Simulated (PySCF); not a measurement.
HO, charge +1, triplet, at a GFN2-xTB geometry (a state made from the parent by changing its charge; the spin is typed, not shown lowest); HF/cc-pVDZ (PySCF).

PySCF was given this input:
```python
from pyscf import gto, scf

mol = gto.Mole()
mol.atom = '''
    O    -0.000000   -0.000000   -0.116636
    H     0.000000    0.000000    0.933091
'''
mol.basis = 'cc-pvdz'
mol.charge = 1
mol.spin = 2
mol.verbose = 3
mol.build()

mf = scf.UHF(mol)
mf.kernel()
mf.analyze()
```

It wrote (shortened):

```
converged SCF energy = -74.9826012023038  <S^2> = 2.01392  2S+1 = 3.0092657
**** MO energy ****
                             alpha | beta                alpha | beta
MO #1   energy= -21.2615402353012  | -21.1703464235843  occ= 1 | 1
MO #2   energy= -1.96304955496258  | -1.62864081096149  occ= 1 | 1
MO #3   energy= -1.2101962206843   | -1.10232432725409  occ= 1 | 1
MO #4   energy= -1.21019622068428  | -0.328612936532813 occ= 1 | 0
MO #5   energy= -1.19660066751399  | -0.328612936532812 occ= 1 | 0
MO #6   energy= -0.177018440357234 | -0.150597830163192 occ= 0 | 0
MO #7   energy= 0.326060669897589  | 0.336215914516263  occ= 0 | 0
MO #8   energy= 0.623741578511016  | 0.762854048388321  occ= 0 | 0
MO #9   energy= 0.623741578511021  | 0.835464912149701  occ= 0 | 0
MO #10  energy= 0.719252440513115  | 0.83546491214971   occ= 0 | 0
MO #11  energy= 1.08402776293252   | 1.10563534104413   occ= 0 | 0
MO #12  energy= 1.08402776293252   | 1.10563534104414   occ= 0 | 0
MO #13  energy= 1.14596664020116   | 1.23585265252723   occ= 0 | 0

To work with the spin densities directly, `use mulliken_meta_spin()` only printing them here.

 ** Mulliken spin pop alpha/beta on meta-lowdin orthogonal AOs **
 ** Mulliken Spin Density (per atom)  **
spin density of  0 O =      2.08713
spin density of  1 H =     -0.08713
 ** Mulliken pop alpha/beta on meta-lowdin orthogonal AOs **
 ** Mulliken atomic charges   ( Nelec_alpha | Nelec_beta ) **
charge of  0O =      0.51018  (     4.78847      2.70135 )
charge of  1H =      0.48982  (     0.21153      0.29865 )

WARN: System has nonzero charge 1; the dipole moment is origin-dependent.
Location of origin: [0. 0. 0.]

Dipole moment(X, Y, Z, Debye): -0.00000,  0.00000,  2.21075
```
